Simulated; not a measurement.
A short molecular-dynamics run on Ru(C5H4Me)(CO)2(SH) (C₈H₈O₂RuS).

```yaml
crystal:
  periodic: [false, false, false]
  atoms:
    - {symbol: Ru, position_ang: [0.508029, 0.297765, -0.768815]}
    - {symbol: C, position_ang: [-0.681084, -0.412982, 1.112132]}
    - {symbol: C, position_ang: [-2.147044, -0.704831, 1.170006]}
    - {symbol: C, position_ang: [0.361155, -1.356430, 0.800711]}
    - {symbol: C, position_ang: [1.630293, -0.677266, 0.906841]}
    - {symbol: C, position_ang: [1.374253, 0.687210, 1.262187]}
    - {symbol: C, position_ang: [-0.056832, 0.849413, 1.384908]}
    - {symbol: H, position_ang: [-2.746420, 0.210279, 1.007297]}
    - {symbol: H, position_ang: [-2.407879, -1.116848, 2.167535]}
    - {symbol: H, position_ang: [-2.440933, -1.449185, 0.405332]}
    - {symbol: H, position_ang: [0.208854, -2.413174, 0.551328]}
    - {symbol: H, position_ang: [2.618276, -1.131104, 0.761650]}
    - {symbol: H, position_ang: [2.130120, 1.460504, 1.444493]}
    - {symbol: H, position_ang: [-0.582868, 1.773111, 1.654357]}
    - {symbol: C, position_ang: [1.399743, -0.520675, -2.173666]}
    - {symbol: O, position_ang: [1.974431, -1.059288, -3.031048]}
    - {symbol: C, position_ang: [0.758001, 1.975923, -1.522774]}
    - {symbol: O, position_ang: [0.917008, 3.043609, -1.958362]}
    - {symbol: S, position_ang: [-1.585593, 0.068192, -1.961305]}
    - {symbol: H, position_ang: [-1.231518, 0.475779, -3.212787]}
basis:
  gaussian: {orbitals: def2-SVP}
hamiltonian: {xc: {name: PBE}, dispersion: d4}
md: {timestep: 1 fs, n_steps: 15, ensemble: nve, temperature: 300, initial_velocities: maxwell_boltzmann, seed: 740}
scf: {omitted_lower_state_checks: [starts]}
```

```sh
$ dft run in.yaml --threads 2 --pin off --events-out ev --progress --plain --max-ram 32768MiB --backend cuda --devices 0, --max-vram 18GiB
```

```json
{"step": "0", "time (fs)": "0.0", "potential energy (eV)": "-25911.0925", "kinetic (eV)": "0.6980", "T (K)": "300", "conserved (eV)": "-25910.3944"}
{"step": "1", "time (fs)": "1.0", "potential energy (eV)": "-25911.0599", "kinetic (eV)": "0.6673", "T (K)": "287", "conserved (eV)": "-25910.3926"}
{"step": "2", "time (fs)": "2.0", "potential energy (eV)": "-25910.9870", "kinetic (eV)": "0.5973", "T (K)": "257", "conserved (eV)": "-25910.3897"}
{"step": "3", "time (fs)": "3.0", "potential energy (eV)": "-25910.9170", "kinetic (eV)": "0.5285", "T (K)": "227", "conserved (eV)": "-25910.3884"}
{"step": "4", "time (fs)": "4.0", "potential energy (eV)": "-25910.8694", "kinetic (eV)": "0.4801", "T (K)": "206", "conserved (eV)": "-25910.3893"}
{"step": "5", "time (fs)": "5.0", "potential energy (eV)": "-25910.8323", "kinetic (eV)": "0.4417", "T (K)": "190", "conserved (eV)": "-25910.3907"}
{"step": "6", "time (fs)": "6.0", "potential energy (eV)": "-25910.7864", "kinetic (eV)": "0.3957", "T (K)": "170", "conserved (eV)": "-25910.3907"}
{"step": "7", "time (fs)": "7.0", "potential energy (eV)": "-25910.7327", "kinetic (eV)": "0.3439", "T (K)": "148", "conserved (eV)": "-25910.3888"}
{"step": "8", "time (fs)": "8.0", "potential energy (eV)": "-25910.6989", "kinetic (eV)": "0.3117", "T (K)": "134", "conserved (eV)": "-25910.3872"}
{"step": "9", "time (fs)": "9.0", "potential energy (eV)": "-25910.7081", "kinetic (eV)": "0.3199", "T (K)": "138", "conserved (eV)": "-25910.3882"}
{"step": "10", "time (fs)": "10.0", "potential energy (eV)": "-25910.7463", "kinetic (eV)": "0.3557", "T (K)": "153", "conserved (eV)": "-25910.3906"}
{"step": "11", "time (fs)": "11.0", "potential energy (eV)": "-25910.7782", "kinetic (eV)": "0.3868", "T (K)": "166", "conserved (eV)": "-25910.3914"}
{"step": "12", "time (fs)": "12.0", "potential energy (eV)": "-25910.7905", "kinetic (eV)": "0.4001", "T (K)": "172", "conserved (eV)": "-25910.3904"}
{"step": "13", "time (fs)": "13.0", "potential energy (eV)": "-25910.7958", "kinetic (eV)": "0.4062", "T (K)": "175", "conserved (eV)": "-25910.3896"}
{"step": "14", "time (fs)": "14.0", "potential energy (eV)": "-25910.8058", "kinetic (eV)": "0.4158", "T (K)": "179", "conserved (eV)": "-25910.3900"}
{"step": "15", "time (fs)": "15.0", "potential energy (eV)": "-25910.8164", "kinetic (eV)": "0.4256", "T (K)": "183", "conserved (eV)": "-25910.3908"}
```

Velocities are drawn at the set temperature; a run this short doesn't reach equilibrium.

In the def2 sets Ru takes a core potential; there is no spin–orbit coupling.

Frames (Å, forces in eV/Å):

```xyz
20
time=0.0 fs
Ru    0.508    0.298   -0.769    0.002   -0.001   -0.001
C    -0.681   -0.413    1.112   -0.013   -0.010   -0.001
C    -2.147   -0.705    1.170    0.006   -0.001    0.004
C     0.361   -1.356    0.801   -0.002    0.006    0.008
C     1.630   -0.677    0.907    0.009   -0.001   -0.009
C     1.374    0.687    1.262   -0.001    0.006   -0.004
C    -0.057    0.849    1.385    0.004    0.000   -0.001
H    -2.746    0.210    1.007   -0.002   -0.001   -0.007
H    -2.408   -1.117    2.168    0.001   -0.001    0.003
H    -2.441   -1.449    0.405   -0.002   -0.001   -0.004
H     0.209   -2.413    0.551    0.003    0.001    0.001
H     2.618   -1.131    0.762   -0.001    0.003    0.001
H     2.130    1.461    1.444   -0.002   -0.002    0.000
H    -0.583    1.773    1.654   -0.001   -0.002    0.001
C     1.400   -0.521   -2.174   -0.006    0.000    0.006
O     1.974   -1.059   -3.031    0.000   -0.005   -0.004
C     0.758    1.976   -1.523    0.003   -0.007    0.007
O     0.917    3.044   -1.958    0.001    0.005   -0.003
S    -1.586    0.068   -1.961    0.003    0.014   -0.007
H    -1.232    0.476   -3.213   -0.003   -0.005    0.007
20
time=1.0 fs
Ru    0.508    0.299   -0.768   -0.019   -0.027   -0.039
C    -0.672   -0.417    1.110   -0.553    0.133   -0.038
C    -2.150   -0.703    1.163    0.206   -0.836    0.252
C     0.367   -1.361    0.796   -0.200    0.363    0.217
C     1.631   -0.679    0.911    0.248   -0.003   -0.101
C     1.375    0.688    1.256   -0.374   -0.139   -0.008
C    -0.060    0.850    1.378    0.335   -0.123    0.018
H    -2.752    0.200    1.005   -0.107    0.270   -0.034
H    -2.400   -1.124    2.182    0.069    0.195   -0.547
H    -2.452   -1.458    0.388    0.156    0.327    0.382
H     0.177   -2.410    0.585    0.123   -0.318   -0.145
H     2.623   -1.128    0.765   -0.043    0.011    0.010
H     2.106    1.475    1.431    0.277    0.128    0.051
H    -0.564    1.778    1.660   -0.157    0.057   -0.006
C     1.395   -0.519   -2.174   -0.221    0.215    0.373
O     1.969   -1.057   -3.025    0.267   -0.264   -0.425
C     0.765    1.977   -1.524   -0.074   -0.227    0.141
O     0.923    3.044   -1.955    0.049    0.214   -0.106
S    -1.588    0.063   -1.961   -0.069   -0.076    0.320
H    -1.237    0.468   -3.199    0.086    0.101   -0.317
20
time=2.0 fs
Ru    0.507    0.301   -0.768   -0.047   -0.053   -0.077
C    -0.663   -0.420    1.108   -1.050    0.281   -0.075
C    -2.153   -0.702    1.157    0.424   -1.386    0.431
C     0.373   -1.365    0.792   -0.402    0.526    0.369
C     1.632   -0.680    0.915    0.457    0.009   -0.184
C     1.375    0.689    1.250   -0.633   -0.205    0.009
C    -0.063    0.851    1.371    0.602   -0.192    0.056
H    -2.759    0.193    1.003   -0.161    0.453   -0.048
H    -2.391   -1.128    2.192    0.084    0.318   -0.904
H    -2.461   -1.465    0.374    0.265    0.529    0.630
H     0.147   -2.410    0.618    0.252   -0.461   -0.239
H     2.627   -1.124    0.768   -0.066    0.010    0.017
H     2.085    1.490    1.418    0.467    0.181    0.082
H    -0.546    1.784    1.666   -0.277    0.069   -0.023
C     1.389   -0.518   -2.174   -0.406    0.400    0.688
O     1.963   -1.054   -3.019    0.507   -0.497   -0.800
C     0.772    1.978   -1.525   -0.145   -0.411    0.258
O     0.930    3.045   -1.951    0.091    0.391   -0.193
S    -1.591    0.058   -1.960   -0.122   -0.146    0.585
H    -1.242    0.462   -3.187    0.158    0.186   -0.579
20
time=4.0 fs
Ru    0.507    0.304   -0.767   -0.128   -0.104   -0.137
C    -0.649   -0.427    1.103   -1.818    0.540   -0.155
C    -2.158   -0.703    1.146    0.757   -1.223    0.513
C     0.384   -1.371    0.785   -0.851    0.211    0.553
C     1.635   -0.683    0.923    0.688    0.082   -0.318
C     1.374    0.690    1.238   -0.640    0.063    0.131
C    -0.068    0.853    1.357    0.866   -0.120    0.211
H    -2.776    0.191    0.997    0.038    0.331   -0.005
H    -2.372   -1.129    2.184   -0.035    0.280   -0.883
H    -2.471   -1.461    0.364    0.285    0.446    0.589
H     0.094   -2.423    0.675    0.593   -0.131   -0.321
H     2.633   -1.117    0.775   -0.026   -0.025    0.017
H     2.057    1.525    1.395    0.449   -0.100    0.062
H    -0.520    1.797    1.676   -0.373   -0.095   -0.115
C     1.378   -0.513   -2.171   -0.531    0.539    0.943
O     1.953   -1.051   -3.009    0.761   -0.751   -1.208
C     0.786    1.979   -1.526   -0.250   -0.548    0.391
O     0.943    3.047   -1.945    0.144    0.532   -0.280
S    -1.596    0.048   -1.957   -0.089   -0.122    0.623
H    -1.246    0.454   -3.183    0.160    0.195   -0.612
20
time=5.0 fs
Ru    0.506    0.305   -0.766   -0.185   -0.126   -0.153
C    -0.644   -0.429    1.100   -2.052    0.628   -0.196
C    -2.159   -0.705    1.140    0.891   -0.585    0.421
C     0.388   -1.374    0.781   -1.042   -0.043    0.634
C     1.638   -0.685    0.926    0.685    0.136   -0.368
C     1.372    0.691    1.233   -0.459    0.308    0.214
C    -0.069    0.853    1.350    0.874   -0.029    0.316
H    -2.785    0.195    0.994    0.241    0.094    0.036
H    -2.362   -1.124    2.167   -0.151    0.122   -0.505
H    -2.472   -1.453    0.369    0.195    0.175    0.310
H     0.076   -2.432    0.700    0.761    0.146   -0.354
H     2.636   -1.114    0.779    0.029   -0.054    0.012
H     2.050    1.542    1.384    0.316   -0.356    0.032
H    -0.512    1.803    1.680   -0.370   -0.222   -0.177
C     1.371   -0.510   -2.169   -0.426    0.451    0.822
O     1.949   -1.050   -3.004    0.733   -0.733   -1.184
C     0.793    1.979   -1.526   -0.279   -0.471    0.397
O     0.950    3.049   -1.942    0.150    0.470   -0.269
S    -1.598    0.043   -1.956   -0.001   -0.024    0.387
H    -1.246    0.453   -3.190    0.088    0.115   -0.373
20
time=6.0 fs
Ru    0.506    0.307   -0.765   -0.251   -0.146   -0.157
C    -0.640   -0.431    1.097   -2.171    0.677   -0.234
C    -2.160   -0.708    1.136    1.050    0.222    0.258
C     0.392   -1.377    0.779   -1.153   -0.185    0.723
C     1.641   -0.686    0.930    0.608    0.191   -0.410
C     1.371    0.691    1.227   -0.248    0.505    0.287
C    -0.070    0.854    1.343    0.825    0.039    0.416
H    -2.791    0.201    0.991    0.428   -0.141    0.070
H    -2.354   -1.119    2.145   -0.285   -0.102    0.055
H    -2.471   -1.442    0.376    0.061   -0.189   -0.081
H     0.065   -2.440    0.720    0.878    0.340   -0.395
H     2.639   -1.111    0.782    0.084   -0.081    0.005
H     2.046    1.556    1.374    0.187   -0.578    0.010
H    -0.507    1.806    1.682   -0.358   -0.322   -0.229
C     1.364   -0.507   -2.166   -0.215    0.264    0.547
O     1.945   -1.049   -3.001    0.606   -0.622   -1.019
C     0.799    1.978   -1.526   -0.292   -0.306    0.365
O     0.957    3.051   -1.939    0.144    0.326   -0.226
S    -1.601    0.038   -1.954    0.109    0.101    0.072
H    -1.245    0.453   -3.200   -0.007    0.007   -0.056
20
time=8.0 fs
Ru    0.505    0.310   -0.764   -0.399   -0.174   -0.136
C    -0.639   -0.434    1.091   -2.066    0.652   -0.284
C    -2.159   -0.712    1.126    1.323    1.315   -0.066
C     0.396   -1.384    0.775   -1.050    0.092    0.902
C     1.648   -0.688    0.935    0.301    0.277   -0.481
C     1.367    0.694    1.216    0.070    0.509    0.362
C    -0.069    0.855    1.331    0.622   -0.011    0.546
H    -2.791    0.206    0.987    0.550   -0.329    0.076
H    -2.347   -1.113    2.108   -0.474   -0.477    1.025
H    -2.469   -1.431    0.385   -0.147   -0.713   -0.685
H     0.068   -2.446    0.751    0.870    0.271   -0.478
H     2.648   -1.107    0.790    0.119   -0.096   -0.001
H     2.042    1.566    1.353    0.113   -0.680    0.025
H    -0.509    1.804    1.679   -0.350   -0.327   -0.262
C     1.350   -0.500   -2.160    0.387   -0.281   -0.262
O     1.938   -1.048   -2.996    0.185   -0.243   -0.450
C     0.811    1.976   -1.524   -0.290    0.175    0.234
O     0.970    3.055   -1.933    0.108   -0.100   -0.086
S    -1.606    0.028   -1.951    0.294    0.315   -0.457
H    -1.244    0.453   -3.219   -0.164   -0.176    0.479
20
time=9.0 fs
Ru    0.505    0.311   -0.764   -0.468   -0.182   -0.121
C    -0.640   -0.435    1.088   -1.854    0.581   -0.288
C    -2.156   -0.713    1.122    1.290    1.134   -0.054
C     0.397   -1.387    0.775   -0.851    0.488    0.973
C     1.652   -0.689    0.937    0.111    0.302   -0.512
C     1.365    0.696    1.212    0.141    0.292    0.364
C    -0.068    0.855    1.326    0.486   -0.130    0.568
H    -2.783    0.204    0.986    0.451   -0.229    0.043
H    -2.350   -1.117    2.102   -0.449   -0.459    1.001
H    -2.470   -1.434    0.380   -0.117   -0.632   -0.636
H     0.082   -2.444    0.759    0.749    0.020   -0.506
H     2.654   -1.107    0.794    0.079   -0.077    0.001
H     2.041    1.561    1.343    0.188   -0.531    0.061
H    -0.514    1.798    1.674   -0.359   -0.227   -0.238
C     1.344   -0.497   -2.156    0.690   -0.555   -0.668
O     1.935   -1.049   -2.994   -0.031   -0.049   -0.161
C     0.817    1.976   -1.524   -0.283    0.417    0.162
O     0.977    3.058   -1.931    0.087   -0.316   -0.013
S    -1.608    0.023   -1.950    0.338    0.368   -0.569
H    -1.245    0.451   -3.223   -0.197   -0.215    0.595
20
time=10.0 fs
Ru    0.504    0.313   -0.763   -0.526   -0.189   -0.111
C    -0.643   -0.435    1.084   -1.550    0.475   -0.276
C    -2.153   -0.713    1.117    1.116    0.470    0.116
C     0.398   -1.390    0.775   -0.599    0.950    1.020
C     1.656   -0.690    0.939   -0.087    0.317   -0.540
C     1.363    0.699    1.207    0.169   -0.021    0.351
C    -0.066    0.856    1.321    0.326   -0.273    0.570
H    -2.770    0.200    0.986    0.262   -0.018   -0.007
H    -2.357   -1.124    2.106   -0.333   -0.283    0.591
H    -2.471   -1.443    0.370    0.004   -0.326   -0.355
H     0.104   -2.442    0.762    0.584   -0.289   -0.520
H     2.661   -1.108    0.798    0.008   -0.044    0.007
H     2.043    1.551    1.334    0.314   -0.288    0.108
H    -0.523    1.789    1.667   -0.365   -0.091   -0.198
C     1.338   -0.494   -2.154    0.937   -0.779   -0.996
O     1.932   -1.049   -2.992   -0.201    0.104    0.063
C     0.823    1.975   -1.522   -0.281    0.613    0.104
O     0.984    3.059   -1.928    0.071   -0.491    0.045
S    -1.611    0.018   -1.949    0.343    0.377   -0.555
H    -1.249    0.446   -3.222   -0.193   -0.211    0.583
20
time=12.0 fs
Ru    0.503    0.315   -0.763   -0.586   -0.204   -0.134
C    -0.653   -0.434    1.076   -0.730    0.191   -0.206
C    -2.144   -0.712    1.108    0.527   -1.138    0.578
C     0.397   -1.393    0.778   -0.133    1.479    1.021
C     1.664   -0.690    0.941   -0.494    0.346   -0.572
C     1.360    0.703    1.199    0.289   -0.583    0.341
C    -0.062    0.856    1.313   -0.100   -0.448    0.575
H    -2.740    0.194    0.985   -0.173    0.432   -0.110
H    -2.380   -1.145    2.126    0.009    0.202   -0.512
H    -2.473   -1.468    0.342    0.287    0.418    0.336
H     0.162   -2.449    0.754    0.287   -0.563   -0.502
H     2.674   -1.110    0.806   -0.145    0.024    0.013
H     2.056    1.525    1.319    0.496    0.174    0.190
H    -0.552    1.771    1.647   -0.301    0.119   -0.129
C     1.328   -0.491   -2.151    1.155   -0.973   -1.265
O     1.925   -1.049   -2.988   -0.315    0.199    0.194
C     0.833    1.976   -1.520   -0.302    0.770    0.061
O     0.999    3.062   -1.923    0.064   -0.633    0.090
S    -1.615    0.009   -1.947    0.245    0.267   -0.167
H    -1.261    0.432   -3.203   -0.079   -0.080    0.198
20
time=13.0 fs
Ru    0.502    0.317   -0.762   -0.586   -0.216   -0.172
C    -0.659   -0.433    1.072   -0.253    0.038   -0.153
C    -2.139   -0.712    1.105    0.156   -1.515    0.711
C     0.396   -1.393    0.780    0.032    1.331    0.961
C     1.668   -0.690    0.941   -0.703    0.371   -0.571
C     1.358    0.705    1.195    0.483   -0.661    0.369
C    -0.060    0.856    1.309   -0.372   -0.416    0.598
H    -2.727    0.196    0.983   -0.276    0.473   -0.133
H    -2.392   -1.154    2.130    0.151    0.360   -0.841
H    -2.471   -1.476    0.331    0.355    0.632    0.520
H     0.196   -2.461    0.743    0.190   -0.343   -0.465
H     2.679   -1.111    0.810   -0.187    0.043    0.009
H     2.069    1.513    1.313    0.432    0.240    0.202
H    -0.571    1.764    1.635   -0.203    0.132   -0.120
C     1.324   -0.490   -2.151    1.101   -0.919   -1.176
O     1.922   -1.048   -2.986   -0.240    0.125    0.078
C     0.838    1.977   -1.519   -0.329    0.712    0.083
O     1.006    3.063   -1.920    0.077   -0.583    0.071
S    -1.617    0.005   -1.946    0.161    0.170    0.147
H    -1.268    0.423   -3.189    0.013    0.027   -0.118
20
time=15.0 fs
Ru    0.501    0.319   -0.761   -0.530   -0.251   -0.289
C    -0.671   -0.431    1.064    0.716   -0.219   -0.023
C    -2.129   -0.717    1.099   -0.606   -0.968    0.684
C     0.395   -1.390    0.788    0.321    0.501    0.705
C     1.673   -0.688    0.941   -1.101    0.444   -0.532
C     1.357    0.706    1.188    1.082   -0.388    0.490
C    -0.058    0.854    1.304   -0.918   -0.179    0.657
H    -2.708    0.212    0.975   -0.149    0.040   -0.105
H    -2.411   -1.161    2.115    0.267    0.376   -0.783
H    -2.456   -1.473    0.325    0.270    0.550    0.379
H     0.268   -2.490    0.708   -0.006    0.492   -0.314
H     2.683   -1.111    0.818   -0.164    0.032   -0.015
H     2.107    1.497    1.309   -0.022    0.033    0.165
H    -0.613    1.752    1.607    0.089    0.017   -0.133
C     1.320   -0.491   -2.154    0.704   -0.544   -0.605
O     1.914   -1.048   -2.981    0.140   -0.239   -0.467
C     0.847    1.982   -1.516   -0.414    0.363    0.198
O     1.020    3.064   -1.914    0.132   -0.277   -0.036
S    -1.621   -0.004   -1.944    0.027    0.012    0.669
H    -1.282    0.408   -3.169    0.164    0.205   -0.645
```

Hardware: 2 threads of AMD EPYC 7R13 on a shared host and a share (18 GiB) of an NVIDIA H100 80GB HBM3. Wall time 55 s, peak host memory 0.89 GiB.
